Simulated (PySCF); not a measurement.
C₃H₈O₂Si.
SMILES: `C1CO[SiH2]OC1`

Jobs on this species (14 atoms, 56 electrons) with PySCF (density fitting). Hardware of each: one thread, AMD EPYC 9R45 (x86_64), shared host. Times come from a shared host and carry two figures at best. Peak memory is the resident size of the whole Python process, interpreter and libraries included.

```json
{"level and settings": "B3LYP/def2-SVPD", "work": "10 singlets by full TDDFT, 4 Tamm–Dancoff triplets, polarisability, ΔSCF ions, density and orbital grids written", "basis functions": "194", "SCF cycles": "?", "wall time": "?", "peak memory": "?"}
{"level and settings": "PBE0/pcSseg-1", "work": "shieldings, ring-centre shieldings, charges and field gradients, density and orbital grids written", "basis functions": "149", "SCF cycles": "?", "wall time": "?", "peak memory": "?"}
{"level and settings": "KT2/pcSseg-2", "work": "shieldings, ring-centre shieldings", "basis functions": "335", "SCF cycles": "15", "wall time": "47 s", "peak memory": "0.97 GiB"}
{"level and settings": "PBE0-D3(BJ)/def2-SVP, grid level 1", "work": "geometry optimisation from a GFN2-xTB start", "basis functions": "128", "SCF cycles": "68", "wall time": "37 s", "peak memory": "0.50 GiB"}
```

Q: Fill in the missing figures.

A: 
- B3LYP/def2-SVPD; 10 singlets by full TDDFT, 4 Tamm–Dancoff triplets, polarisability, ΔSCF ions, density and orbital grids written: 70 s, 0.90 GiB, 13 SCF cycles
- PBE0/pcSseg-1; shieldings, ring-centre shieldings, charges and field gradients, density and orbital grids written: 13 s, 0.86 GiB, 13 SCF cycles

Q: What do all jobs in the table cost together?

A: About 2.8 min; the longest takes about 42 % of that, and about 5.4 times as long as the shortest.
